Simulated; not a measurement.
Values are calculated unless marked as measured or tabulated.
At, 85 electrons, occupied as [Hg] 6p5. Level of theory: scalar-relativistic Kohn-Sham, Wu-Cohen GGA, spin-polarised, spherical densities, finite nucleus; open shells are filled with parallel spins first (spin-orbit coupling, left out, can overturn this in heavy ions); Fermi nuclear charge, rms radius 5.5391 fm (a radial shooting solver on a logarithmic mesh with Libxc functionals).

Normalised radial functions P(r) = r R(r), r in bohr:

```
   r/bohr * 5p down, o 6p up (the largest magnitude, 1.24, reaches the edge; | marks zero, & curves that meet)
 0.001087                             &
 0.001473                             &
 0.001997                             &
 0.002706                             &
 0.003697                             o*
 0.005011                             o*
 0.006791                             |o*
 0.009203                             |o*
  0.01247                             |o  *
   0.0169                             | o  *
  0.02291                             | o    *
  0.03105                             | o     *
  0.04208                             | o    *
  0.05703                             |o *
  0.07791                         *  o|
   0.1056                   *      o  |
   0.1431                    *     o  |
   0.1939                             o*
   0.2628                             |   o        *
   0.3562                             |   o        *
   0.4828                         * o |
   0.6543      *               o      |
   0.8867  *                     o    |
    1.202            *                |   o
    1.629                      *      |           o
    2.225                            *|              o
    3.016                             *           o
    4.087                             *      o
    5.539                             *  o
    7.507                             *o
```

5p down: eigenvalue -116.75 eV, 3 radial nodes at r = 0.0662, 0.190, 0.459 bohr, <r> = 0.895 bohr, 90 % of the charge inside 1.28 bohr. 6p up: eigenvalue -6.947 eV, 4 radial nodes at r = 0.0661, 0.189, 0.445, 1.07 bohr, <r> = 2.62 bohr, 90 % of the charge inside 3.91 bohr.

Time and hardware: the calculation behind this took 0.29 s (wall time) on one thread (processor not recorded).
